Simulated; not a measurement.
```yaml
crystal:
  periodic: [false, false, false]
  atoms:
    - {symbol: Ga, position_ang: [1.151870, 2.189251, -1.028151]}
    - {symbol: Ga, position_ang: [0.303687, -2.624803, -0.440956]}
    - {symbol: Ga, position_ang: [0.348830, -1.374059, 2.273015]}
    - {symbol: Ga, position_ang: [-1.804310, 1.809640, -0.803889]}
    - {symbol: P, position_ang: [1.593419, -0.068976, 0.005240]}
    - {symbol: P, position_ang: [-0.020042, 0.923674, 1.299965]}
    - {symbol: P, position_ang: [-0.067446, -0.387702, -1.545529]}
    - {symbol: P, position_ang: [-1.505998, -0.467006, 0.240306]}
basis:
  gaussian: {orbitals: def2-TZVP, initial_orbitals: start.molden}
hamiltonian: {xc: {name: wB97X-V}}
scf: {omitted_lower_state_checks: [starts]}
output: {orbitals: {seedname: orbitals}}
```

The file start.molden holds the orbitals of an earlier run on this structure, at another level or in another basis.

```sh
$ dft run in.yaml --threads 4 --pin off --events-out ev --progress --plain --max-ram 4787MiB
```

Task: Does this run fit into the memory that it is given?

Result: No. It has 340 basis functions, and the program plans for 6 GiB where 5 GiB are given.

The wB97X-V/def2-TZVP single point behind this (8 atoms in its input) lasted 7.5 s of wall time on 4 threads of Arm Neoverse V2. The host was shared, and the program was a development build.
